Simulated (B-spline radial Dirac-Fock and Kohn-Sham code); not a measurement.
Internal conversion coefficients of Th at 60.6 keV

Z = 90 (thorium), transition energy 60.6 keV. These are calculated numbers from a B-spline atomic structure program; the model is a Dirac-Hartree-Slater potential of the neutral atom with a Latter tail (no hole, which puts coefficients of high multipoles low close above an edge), finite nucleus with surface currents. The K shell is not open to conversion at this energy. Subshells that would emit electrons below 1 keV are left out.

```csv
subshell,electron energy (keV),E1,E2,E5,M1,M3
L1,40.13,0.127,1.60,13300,11.1,3320
L2,40.91,0.104,48.9,578000,1.31,320
L3,44.30,0.107,40.5,432000,0.0746,10800
M1,55.42,0.0301,0.500,7590,2.65,1180
M2,55.77,0.0224,13.0,297000,0.347,126
M3,56.55,0.0244,11.3,176000,0.0197,3480
M4,57.11,0.00302,0.172,345000,0.00180,51.9
M5,57.27,0.00346,0.110,305000,0.000982,60.9
N1,59.27,0.00817,0.145,2600,0.721,352
N2,59.43,0.00578,3.51,93300,0.0937,37.0
N3,59.63,0.00630,3.04,51900,0.00525,970
N4,59.89,0.000844,0.0502,112000,0.000526,16.2
N5,59.92,0.000962,0.0311,97900,0.000283,18.7
N6,60.26,1.87e-05,0.000443,1360,5.57e-06,0.0533
N7,60.27,2.23e-05,0.000486,1760,4.73e-06,0.00258
total,,0.450,125,2.60e+06,16.6,21100
```

Question: For a pure E2 transition, what fraction of decays emits a photon?

Answer: 1/(1 + α) = 0.00795 with the total α = 125; the total includes the outer subshells that are not listed.
